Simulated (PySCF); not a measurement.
Compound: Mo(CO)6, C6MoO6 (singlet state).
Geometry (PBE0-D3(BJ)/def2-SVP, Å), atoms numbered from 1 in this order:
```xyz
13
C6MoO6 angstrom
Mo     0.004   -0.004    0.002
C     -0.018   -0.015    2.054
O     -0.033   -0.021    3.196
C      0.021    0.009   -2.051
O      0.029    0.018   -3.192
C      2.056   -0.001    0.021
O      3.198    0.000    0.031
C     -2.049   -0.009   -0.019
O     -3.190   -0.013   -0.033
C      0.000    2.049    0.013
O     -0.003    3.190    0.020
C      0.006   -2.057   -0.008
O      0.008   -3.198   -0.012
```

The calculation used PBE0-D3(BJ)/def2-SVP geometry optimisation, gas phase, def2 core potentials past Kr in PySCF 2.14.0.

Problem. Which atoms are bound to Mo1, and at what distances?

Solution. 6 atoms: C8 2.053 Å, C10 2.053 Å, C4 2.053 Å, C2 2.053 Å, C6 2.053 Å, C12 2.053 Å. The nearest atom not counted as bound is O9, at 3.19 Å (others tie with it).

Problem. List the angles at Mo1.

Solution. 
```csv
angle,degrees,distance of the outer atoms (Å)
C10–Mo1–C12,179.9,4.11
C6–Mo1–C8,179.9,4.11
C2–Mo1–C4,179.9,4.11
C4–Mo1–C12,90.1,2.91
C2–Mo1–C6,90.1,2.91
C8–Mo1–C10,90.0,2.90
C4–Mo1–C6,90.0,2.90
C6–Mo1–C12,90.0,2.90
C6–Mo1–C10,90.0,2.90
C2–Mo1–C8,90.0,2.90
C2–Mo1–C10,90.0,2.90
C2–Mo1–C12,90.0,2.90
C4–Mo1–C10,90.0,2.90
C8–Mo1–C12,89.9,2.90
C4–Mo1–C8,89.9,2.90
```

Problem. What is the shape at Mo1?

Solution. Octahedral: the three widest angles are 179.9°, 179.9° and 179.9°, the others run from 89.9° to 90.1°.

Problem. What are the other bond lengths?

Solution. C2–O3 and 5 like bonds 1.141 Å.

Problem. Give some angles away from the centre.

Solution. Mo1–C2–O3 179.9°.

Problem. What are the rotational constants (commonest isotopes, rigid rotor)?

Solution. A = 591.4, B = 591.2, C = 590.8 MHz: a spherical top.

Point group: Oh (tolerance 0.08 Å). Charge 0, singlet. No frequency check.

Time: 4.6 min; peak memory 0.95 GiB. Hardware: one thread, Arm Neoverse V1 (aarch64), shared host with 32 logical CPUs at a one-minute load of 16. That covers the optimisation of the geometry.
